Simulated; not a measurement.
The gradient vanishes at this geometry of Cl4HSi2 (point group Cs).

```xyz
7

Cl    -2.5073     1.5619     0.0000
Si    -1.2681    -0.0694     0.0000
Si     0.9906    -0.0025     0.0000
Cl     3.0682    -0.1429     0.0000
Cl     0.7892    -2.1750     0.0000
Cl     1.0246     2.1314     0.0000
H     -2.0971    -1.3034     0.0000
```
Charge 0, spin multiplicity 2.

Problem. Is this stationary point a minimum or a saddle point for PBE/def2-TZVP, unrestricted? Give the evidence from the Hessian.

Solution. Saddle of order 2, 160i, 75i cm⁻¹. Harmonic wavenumbers (cm⁻¹): 160i, 75i, 70, 101, 153, 224, 238, 256, 285, 344, 482, 532 (the lowest ones). The lowest imaginary mode moves mainly H7. Stepping along it and relaxing lowers the energy by 42.1 kcal/mol: the bonds are kept (that point against this one: Cl–Si 2.06/2.07 against 2.05/2.08/2.13/2.18 Å; Si–Si 2.35 against 2.26 Å; sorted bond angles differing by up to 66°, as the planar four-coordinate Si becomes tetrahedral), and the point group is then C1 (minimum). At the final point <S²> = 0.75.
